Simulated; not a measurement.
All-electron atom: the hassium ion Hs+ in [Rn] 5f14 6d5 7s2 (the NIST ground configuration).

All-electron calculation, Dirac Kohn-Sham, PBE, spin-unpolarised, spherical densities, point nucleus; open shells fill j = l - 1/2 first. Program: a radial shooting solver on a logarithmic mesh with Libxc functionals.

Energy parts (eV):
part                       energy
total                 -1169128.69
kinetic                1633073.13
electron-nucleus      -3205032.43
Hartree                 420638.30
exchange-correlation    -17807.69

Orbitals (lengths in bohr, moments of r in powers of bohr; <r^-3> diverges for s and p1/2; r(max) is where P^2 peaks):
[
 {"orbital": "1s1/2", "occ.": "2", "eigenvalue (eV)": "-174505.6", "<r^2>": "0.0001581", "<r^-3>": "-", "<r^4>": "7.715e-08", "r(max)": "0.005743"},
 {"orbital": "2s1/2", "occ.": "2", "eigenvalue (eV)": "-34840.33", "<r^2>": "0.002267", "<r^-3>": "-", "<r^4>": "9.520e-06", "r(max)": "0.03694"},
 {"orbital": "2p1/2", "occ.": "2", "eigenvalue (eV)": "-33711.03", "<r^2>": "0.001494", "<r^-3>": "-", "<r^4>": "5.138e-06", "r(max)": "0.02477"},
 {"orbital": "2p3/2", "occ.": "4", "eigenvalue (eV)": "-24844.00", "<r^2>": "0.002648", "<r^-3>": "64330", "<r^4>": "0.00001386", "r(max)": "0.03612"},
 {"orbital": "3s1/2", "occ.": "2", "eigenvalue (eV)": "-9233.073", "<r^2>": "0.01492", "<r^-3>": "-", "<r^4>": "0.0003421", "r(max)": "0.1060"},
 {"orbital": "3p1/2", "occ.": "2", "eigenvalue (eV)": "-8731.202", "<r^2>": "0.01317", "<r^-3>": "-", "<r^4>": "0.0002817", "r(max)": "0.09702"},
 {"orbital": "3p3/2", "occ.": "4", "eigenvalue (eV)": "-6604.103", "<r^2>": "0.01917", "<r^-3>": "17170", "<r^4>": "0.0005764", "r(max)": "0.1191"},
 {"orbital": "3d3/2", "occ.": "4", "eigenvalue (eV)": "-5884.392", "<r^2>": "0.01409", "<r^-3>": "3103", "<r^4>": "0.0003497", "r(max)": "0.09032"},
 {"orbital": "3d5/2", "occ.": "6", "eigenvalue (eV)": "-5506.305", "<r^2>": "0.01562", "<r^-3>": "2132", "<r^4>": "0.0004210", "r(max)": "0.09581"},
 {"orbital": "4s1/2", "occ.": "2", "eigenvalue (eV)": "-2582.132", "<r^2>": "0.06739", "<r^-3>": "-", "<r^4>": "0.006498", "r(max)": "0.2348"},
 {"orbital": "4p1/2", "occ.": "2", "eigenvalue (eV)": "-2348.254", "<r^2>": "0.06600", "<r^-3>": "-", "<r^4>": "0.006379", "r(max)": "0.2298"},
 {"orbital": "4p3/2", "occ.": "4", "eigenvalue (eV)": "-1751.319", "<r^2>": "0.09056", "<r^-3>": "4943", "<r^4>": "0.01186", "r(max)": "0.2706"},
 {"orbital": "4d3/2", "occ.": "4", "eigenvalue (eV)": "-1405.323", "<r^2>": "0.08660", "<r^-3>": "867.3", "<r^4>": "0.01141", "r(max)": "0.2567"},
 {"orbital": "4d5/2", "occ.": "6", "eigenvalue (eV)": "-1305.764", "<r^2>": "0.09371", "<r^-3>": "575.4", "<r^4>": "0.01330", "r(max)": "0.2674"},
 {"orbital": "4f5/2", "occ.": "6", "eigenvalue (eV)": "-850.6494", "<r^2>": "0.08152", "<r^-3>": "154.5", "<r^4>": "0.01129", "r(max)": "0.2199"},
 {"orbital": "4f7/2", "occ.": "8", "eigenvalue (eV)": "-821.8288", "<r^2>": "0.08468", "<r^-3>": "140.9", "<r^4>": "0.01213", "r(max)": "0.2244"},
 {"orbital": "5s1/2", "occ.": "2", "eigenvalue (eV)": "-646.4810", "<r^2>": "0.2653", "<r^-3>": "-", "<r^4>": "0.09788", "r(max)": "0.4708"},
 {"orbital": "5p1/2", "occ.": "2", "eigenvalue (eV)": "-546.2018", "<r^2>": "0.2787", "<r^-3>": "-", "<r^4>": "0.1097", "r(max)": "0.4777"},
 {"orbital": "5p3/2", "occ.": "4", "eigenvalue (eV)": "-380.8470", "<r^2>": "0.3810", "<r^-3>": "1360", "<r^4>": "0.2051", "r(max)": "0.5558"},
 {"orbital": "5d3/2", "occ.": "4", "eigenvalue (eV)": "-239.9056", "<r^2>": "0.4398", "<r^-3>": "211.9", "<r^4>": "0.2856", "r(max)": "0.5786"},
 {"orbital": "5d5/2", "occ.": "6", "eigenvalue (eV)": "-216.1716", "<r^2>": "0.4779", "<r^-3>": "137.4", "<r^4>": "0.3379", "r(max)": "0.6014"},
 {"orbital": "6s1/2", "occ.": "2", "eigenvalue (eV)": "-113.7403", "<r^2>": "1.172", "<r^-3>": "-", "<r^4>": "1.945", "r(max)": "0.9531"},
 {"orbital": "6p1/2", "occ.": "2", "eigenvalue (eV)": "-80.4197", "<r^2>": "1.387", "<r^-3>": "-", "<r^4>": "2.799", "r(max)": "1.013"},
 {"orbital": "5f5/2", "occ.": "6", "eigenvalue (eV)": "-53.7527", "<r^2>": "0.7406", "<r^-3>": "25.02", "<r^4>": "0.9719", "r(max)": "0.6647"},
 {"orbital": "6p3/2", "occ.": "4", "eigenvalue (eV)": "-49.7926", "<r^2>": "2.084", "<r^-3>": "232.6", "<r^4>": "6.441", "r(max)": "1.217"},
 {"orbital": "5f7/2", "occ.": "8", "eigenvalue (eV)": "-49.2701", "<r^2>": "0.7810", "<r^-3>": "22.28", "<r^4>": "1.090", "r(max)": "0.6783"},
 {"orbital": "7s1/2", "occ.": "2", "eigenvalue (eV)": "-15.5243", "<r^2>": "7.673", "<r^-3>": "-", "<r^4>": "88.37", "r(max)": "2.287"},
 {"orbital": "6d3/2", "occ.": "4", "eigenvalue (eV)": "-14.9222", "<r^2>": "4.186", "<r^-3>": "19.59", "<r^4>": "30.47", "r(max)": "1.529"},
 {"orbital": "6d5/2", "occ.": "1", "eigenvalue (eV)": "-12.8385", "<r^2>": "4.861", "<r^-3>": "11.63", "<r^4>": "41.67", "r(max)": "1.627"}
]

The highest occupied level is 6d5/2 at -12.839 eV. The density falls to 0.001 e/bohr^3 at r = 4.30 bohr. Summed over all electrons, <r^2> = 71.34 bohr^2, which gives a Langevin (diamagnetic) susceptibility term of -56.5 x 10^-6 cm^3/mol.

Cost: the calculation behind this needed 0.22 s of wall time on one thread (processor not recorded).
